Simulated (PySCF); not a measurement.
The PySCF input:
```python
from pyscf import gto, scf, dft

mol = gto.Mole()
mol.atom = '''
    C    -0.001023    0.007108    0.481001
    H    -0.003344    0.023236    1.572333
    Cl    0.009258    1.673966   -0.112156
    Cl    1.446620   -0.846731   -0.071848
    Cl   -1.455321   -0.831110   -0.078251
'''
mol.basis = 'sto-3g'
mol.charge = 0
mol.spin = 0
mol.verbose = 4
mol.build()

mf = dft.RKS(mol)
mf.xc = 'pbe'
mf = mf.density_fit(auxbasis='def2-universal-jkfit')
mf.kernel()
```

Q: What does this run give for the Mulliken (on the basis functions themselves) charges in atom order, dipole moment, HOMO-LUMO gap, total energy, number of basis functions?

A: 
| Quantity | Result |
|---|---|
| Mulliken (on the basis functions themselves) charges in atom order | C1 -0.03, H2 0.17, Cl3 -0.05, Cl4 -0.05, Cl5 -0.05 |
| dipole moment | 1.52 D |
| HOMO-LUMO gap | 6.60 eV |
| total energy | -1403.1235 Eh |
| number of basis functions | 33 |
